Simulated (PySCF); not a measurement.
One of the candidates below gave these computed data.

All candidates are C5H10O3.

* NMR, other nuclei: isotropic shieldings of nuclei other than C and H, by class: -97 (1 O), 124 (1 O), 314 (1 O) ppm [GIAO PBE0/pcSseg-1]
* Dipole: 0.61 D [PBE0/pcSseg-1]
* 13C NMR: chemical shifts (computed TMS as zero) by class: 178.9 (1 C), 73.9 (1 C), 61.4 (1 C), 29.2 (1 C), 28.0 (1 C) ppm [GIAO PBE0/pcSseg-1]
* 1H NMR: chemical shifts (computed TMS as zero) by class: 6.09 (1 H), 3.52 (2 H), 3.50 (3 H), 2.63 (2 H), 1.82 (2 H) ppm [GIAO PBE0/pcSseg-1]
* Rotational structure: rotational constants A, B, C: 3.623, 1.041, 0.990 GHz [GFN2-xTB]

Electronic properties: PySCF, gas phase, density fitting. Levels stand in brackets. One conformer (not necessarily the lowest) at the GFN2-xTB geometry, without solvent, vibrations or thermal averaging. NMR classes are plain means over equivalent atoms (diastereotopic ones count apart unless rotation or inversion swaps them), as if these changed places fast.

Question: Which candidate is it?
A. `COCCCC(=O)O`
B. `CO[C@H](C)OC(C)=O`
C. `COC(=O)CCCO`
D. `CO[C@@H]1OC[C@H](C)O1`
E. `CCC1OCOCO1`

Answer: A. It is `COCCCC(=O)O`. Numbering: `[CH3:1][O:2][CH2:3][CH2:4][CH2:5][C:6](=[O:7])[OH:8]`. Its formula, C5H10O3, gives 1 degree of unsaturation: 0 rings and 1 π bond in the structure found. 5 carbons fall into 5 classes; from least to most shielded: carboxylic acid carbon [C6] (178.9 ppm), sp3 carbon bound to oxygen [C3] (73.9 ppm), methoxy carbon [C1] (61.4 ppm), sp3 carbon next to a carbonyl [C5] (29.2 ppm), chain CH2 carbon [C4] (28.0 ppm). Hydrogen classes from least to most shielded: 1 H on an acid hydroxyl oxygen, O8 (6.09 ppm), 2 H on an sp3 carbon bound to oxygen, C3 (3.52 ppm), 3 H on a methoxy carbon, C1 (3.50 ppm, a mean of values up to 0.7 ppm apart in this geometry), 2 H on an sp3 carbon next to a carbonyl, C5 (2.63 ppm, a mean of values up to 0.7 ppm apart in this geometry), 2 H on a chain CH2 carbon, C4 (1.82 ppm). The other shieldings belong to: -97 ppm, acid carbonyl oxygen [O7]; 124 ppm, acid hydroxyl oxygen [O8]; 314 ppm, ether oxygen [O2]. The optimised geometry has point group C1 and is an asymmetric top.

The others, at the same levels:
- `CO[C@@H]1OC[C@H](C)O1` fails: its computed 13C shifts are 123.1 (1 C), 76.2 (1 C), 72.4 (1 C), 55.1 (1 C), 25.4 (1 C) ppm, 1H shifts are 5.76 (1 H), 4.35 (1 H), 4.21 (1 H), 3.61 (1 H), 3.47 (3 H), 1.33 (3 H) ppm and smallest rotational constant is 1.488 GHz (against 0.990 GHz).
- `COC(=O)CCCO` fails: its computed 13C shifts are 181.6 (1 C), 65.2 (1 C), 53.7 (1 C), 33.6 (1 C), 32.8 (1 C) ppm, 1H shifts are 3.87 (3 H), 3.86 (2 H), 2.61 (2 H), 1.77 (2 H), -0.39 (1 H) ppm and rotational constant A is 5.874 GHz (against 3.623 GHz).
- `CCC1OCOCO1` fails: it has 4 carbon classes against 5; its computed 13C shifts are 107.2 (1 C), 96.3 (2 C), 32.9 (1 C), 10.3 (1 C) ppm, 1H shifts are 5.41 (2 H), 5.16 (2 H), 4.60 (1 H), 1.71 (2 H), 0.99 (3 H) ppm and rotational constant A is 4.568 GHz (against 3.623 GHz).
- `CO[C@H](C)OC(C)=O` fails: its computed 13C shifts are 176.7 (1 C), 97.3 (1 C), 59.1 (1 C), 23.4 (1 C), 23.4 (1 C) ppm, 1H shifts are 6.25 (1 H), 3.56 (3 H), 2.14 (3 H), 1.35 (3 H) ppm and rotational constant A is 2.951 GHz (against 3.623 GHz).

Each candidate is one conformer, not necessarily the lowest. Dipoles, sizes and rotational constants follow the conformer. The torsions of the flexible species, by atom-mapped SMILES:
- `[CH3:1][O:2][C@H:3]([CH3:4])[O:5][C:6]([CH3:7])=[O:8]`: C1–O2–C3–C4 -171°, O2–C3–O5–C6 -104°, C3–O5–C6–C7 180°

The conformers of `COCCCC(=O)O`, `CO[C@@H]1OC[C@H](C)O1`, `COC(=O)CCCO` and `CCC1OCOCO1` aren't listed.

Cost: 6 timed runs behind this (inputs of 18 atoms) took 21 to 89 s of wall time each (median 25 s), on one thread of AMD EPYC 9R14 or Arm Neoverse V1 (where recorded). Some hosts were shared with other jobs.
